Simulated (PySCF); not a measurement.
Al(H)2(Cl)(OMe2) (C2H8AlClO), SMILES O(C)C.[Cl][AlH2] (of its parts, which are bonded in the computed structure), neutral, multiplicity 1.

Geometry optimised at ωB97X-D3(BJ)/def2-SVP. The structure was generated by enumeration; whether it is a known compound was not checked.

Two levels are set side by side: TDA-PBE/def2-SVPD (PySCF) and TDA-ωB97X/def2-SVPD (PySCF). Vertical, same geometry. The lowest singlet is HOMO→LUMO 99 % with PBE and HOMO→LUMO+1 58 %, HOMO→LUMO 23 % with the other functional; states are paired by order. Differences are taken from unrounded values.

```tsv
quantity	TDA-ωB97X
lowest singlet excitation (eV)	7.02
lowest triplet excitation (TDA) (eV)	6.66
```

Question: What does TDA-PBE give, and how far is it from TDA-ωB97X? (An estimate is asked for; the answer gives what the named calculation found.)

Answer: 
```
quantity                              TDA-PBE  TDA-PBE minus TDA-ωB97X
------------------------------------  -------  -----------------------
lowest singlet excitation (eV)           5.62                    -1.39
lowest triplet excitation (TDA) (eV)     5.44                    -1.22
```

A lower first singlet is the usual sign of a functional without exact exchange. Differences between two approximate levels are no errors against the true value.

Rough cost on one machine, each run with all the roots and properties that it gave: TDA-ωB97X against TDA-PBE about 6 times.
